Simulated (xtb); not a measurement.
xtb input (GFN1-xTB):

```bash
xtb mol.xyz --gfn 1 --sp --chrg 0 --uhf 0
```
mol.xyz:
```
3

Ca     0.00000000     0.00000000     0.00000000
Cl     0.00000000     0.00000000     2.46962058
Cl    -0.00000000    -0.00000000    -2.46962058
```

Output:

```
           -------------------------------------------------
          |                Calculation Setup                |
           -------------------------------------------------

           -------------------------------------------------
          |                 G F N 1 - x T B                 |
           -------------------------------------------------

        Reference                      10.1021/acs.jctc.7b00118
      * Hamiltonian:
        H0-scaling (s, p, d)           1.850000    2.250000    2.000000
        zeta-weighting                 0.000000
      * Dispersion:
        s8                             2.400000
        a1                             0.630000
        a2                             5.000000
        s9                             0.000000
      * Repulsion:
        kExp                           1.500000
        rExp                           1.000000
      * Coulomb:
        alpha                          2.000000
        third order                    atomic
        anisotropic                    false
      * Halogen bond correction:
        rad-scale                      1.300000
        damping                        0.440000

          ...................................................
          :                      SETUP                      :
          :.................................................:
          :  # basis functions                  30          :
          :  # atomic orbitals                  27          :
          :  # shells                            9          :
          :  # electrons                        16          :
          :  # halogen bonds                     0          :
          :  max. iterations                   250          :
          :  Hamiltonian                  GFN1-xTB          :
          :  restarted?                      false          :
          :  GBSA solvation                  false          :
          :  PC potential                    false          :
          :  electronic temp.          300.0000000     K    :
          :  accuracy                    1.0000000          :
          :  -> integral cutoff          0.2500000E+02      :
          :  -> integral neglect         0.1000000E-07      :
          :  -> SCF convergence          0.1000000E-05 Eh   :
          :  -> wf. convergence          0.2000000E-04 e    :
          :  Broyden damping             0.4000000          :
          :  net charge                          0          :
          :  unpaired electrons                  0          :
          ...................................................

 iter      E             dE          RMSdq      gap      omega  full diag
   1     -9.2559870 -0.925599E+01  0.585E+00    3.00       0.0  T
   2     -9.2608264 -0.483938E-02  0.376E+00    3.46       1.0  T
   3     -9.2606856  0.140815E-03  0.381E-01    3.21       1.0  T
   4     -9.2610208 -0.335175E-03  0.470E-02    3.32       1.2  T
   5     -9.2610209 -0.938104E-07  0.663E-03    3.32       8.7  T
   6     -9.2610209 -0.170508E-08  0.437E-04    3.32     132.2  T
   7     -9.2610209  0.356337E-11  0.593E-05    3.32     974.0  T
   8     -9.2610209 -0.101714E-10  0.121E-06    3.32   47522.1  T

   *** convergence criteria satisfied after 8 iterations ***

         #    Occupation            Energy/Eh            Energy/eV
      -------------------------------------------------------------
         1        2.0000           -0.8606653             -23.4199
         2        2.0000           -0.8547940             -23.2601
         3        2.0000           -0.4630479             -12.6002
         4        2.0000           -0.4532752             -12.3342
         5        2.0000           -0.4532752             -12.3342
         6        2.0000           -0.4474385             -12.1754
         7        2.0000           -0.4474385             -12.1754
         8        2.0000           -0.4418673             -12.0238 (HOMO)
         9                         -0.3197682              -8.7013 (LUMO)
        10                         -0.1759016              -4.7865
        11                         -0.1759016              -4.7865
        12                         -0.1361755              -3.7055
        13                         -0.1361755              -3.7055
       ...                                ...                  ...
        27                          0.3591884               9.7740
      -------------------------------------------------------------
                  HL-Gap            0.1220991 Eh            3.3225 eV
             Fermi-level           -0.3808178 Eh          -10.3626 eV

 SCC (total)                   0 d,  0 h,  0 min,  0.009 sec
 SCC setup                      ...        0 min,  0.000 sec (  1.891%)
 Dispersion                     ...        0 min,  0.000 sec (  0.650%)
 classical contributions        ...        0 min,  0.000 sec (  0.342%)
 integral evaluation            ...        0 min,  0.003 sec ( 30.403%)
 iterations                     ...        0 min,  0.003 sec ( 30.219%)
 molecular gradient             ...        0 min,  0.003 sec ( 33.312%)
 printout                       ...        0 min,  0.000 sec (  2.887%)

         :::::::::::::::::::::::::::::::::::::::::::::::::::::
         ::                     SUMMARY                     ::
         :::::::::::::::::::::::::::::::::::::::::::::::::::::
         :: total energy              -9.253362023527 Eh    ::
         :: gradient norm              0.025218551925 Eh/a0 ::
         :: HOMO-LUMO gap              3.322486397024 eV    ::
         ::.................................................::
         :: SCC energy                -9.261020873180 Eh    ::
         :: -> electrostatic           0.034848360029 Eh    ::
         :: repulsion energy           0.008454617082 Eh    ::
         :: dispersion energy         -0.000795767428 Eh    ::
         :: halogen bond corr.         0.000000000000 Eh    ::
         :: add. restraining           0.000000000000 Eh    ::
         :: total charge               0.000000000000 e     ::
         :::::::::::::::::::::::::::::::::::::::::::::::::::::

           -------------------------------------------------
          |                Property Printout                |
           -------------------------------------------------

    * Orbital Energies and Occupations

         #    Occupation            Energy/Eh            Energy/eV
      -------------------------------------------------------------
         1        2.0000           -0.8606653             -23.4199
         2        2.0000           -0.8547940             -23.2601
         3        2.0000           -0.4630479             -12.6002
         4        2.0000           -0.4532752             -12.3342
         5        2.0000           -0.4532752             -12.3342
         6        2.0000           -0.4474385             -12.1754
         7        2.0000           -0.4474385             -12.1754
         8        2.0000           -0.4418673             -12.0238 (HOMO)
         9                         -0.3197682              -8.7013 (LUMO)
        10                         -0.1759016              -4.7865
        11                         -0.1759016              -4.7865
        12                         -0.1361755              -3.7055
        13                         -0.1361755              -3.7055
        14                         -0.0916398              -2.4936
        15                         -0.0916398              -2.4936
        16                          0.0055118               0.1500
        17                          0.0070437               0.1917
        18                          0.0086614               0.2357
        19                          0.0086614               0.2357
Note: The following floating-point exceptions are signalling: IEEE_DENORMAL
normal termination of xtb
       ...                                ...                  ...
        27                          0.3591884               9.7740
      -------------------------------------------------------------
                  HL-Gap            0.1220991 Eh            3.3225 eV
             Fermi-level           -0.3808178 Eh          -10.3626 eV

  Mulliken/CM5 charges         n(s)   n(p)   n(d)
     1Ca    0.90109  1.07444   0.359  0.280  0.460
     2Cl   -0.45054 -0.53722   1.911  5.541 -0.002
     3Cl   -0.45054 -0.53722   1.911  5.541 -0.002

Wiberg/Mayer (AO) data.
largest (>0.10) Wiberg bond orders for each atom

 ---------------------------------------------------------------------------
     #   Z sym  total        # sym  WBO       # sym  WBO       # sym  WBO
 ---------------------------------------------------------------------------
     1  20 Ca   1.942 --     2 Cl   0.971     3 Cl   0.971
     2  17 Cl   1.011 --     1 Ca   0.971
     3  17 Cl   1.011 --     1 Ca   0.971
 ---------------------------------------------------------------------------

Topologies differ in total number of bonds
Writing topology from bond orders to xtbtopo.mol

 dipole moment from electron density (au)
     X       Y       Z
  -0.0000   0.0000  -0.0000  total (Debye):    0.000

           -------------------------------------------------
          | TOTAL ENERGY               -9.253362023527 Eh   |
          | GRADIENT NORM               0.025218551925 Eh/α |
          | HOMO-LUMO GAP               3.322486397024 eV   |
           -------------------------------------------------

------------------------------------------------------------------------
------------------------------------------------------------------------
 total:
 SCF:
```
